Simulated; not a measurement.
Spin states of hydrogen bromide, started from a rough parent molecule geometry. Each multiplicity (1, 3) was relaxed separately, from its own PBE0/def2-TZVP geometry; that of the singlet:

```xyz
2

Br     0.7099     0.0104     0.0186
H     -0.7099    -0.0104    -0.0186
```

Charge 0. Energies are electronic, without zero-point terms. Runs at multiplicity 5 are not shown (unconverged, doubtful or too high), so this orders the listed states alone. The multiplicity alone is fixed; the spatial state is the one that the search reached.

Results with frozen-core CCSD(T)/def2-TZVP (unrestricted):

```json
[
 {"state": "singlet", "ΔE (kcal/mol)": "0.0", "<S²> of the reference": "0.00", "point group": "C∞v", "bonding": "same bonds", "Hessian": "minimum"},
 {"state": "triplet", "ΔE (kcal/mol)": "89.4", "<S²> of the reference": "2.01", "point group": "C∞v", "bonding": "separated Br + H (closest contact Br···H 4.1 Å), [Br].[H]", "Hessian": "shallow minimum of a very loose contact (lowest mode 62 cm⁻¹)"}
]
```

- singlet: Bonds (Å): Br1–H2 1.421.
- triplet: Shortest distance (Å): Br1···H2 4.06.

triplet: Which piece holds the spin is not read from the run.
triplet: Distances between the pieces and their soft modes are only loosely converged.
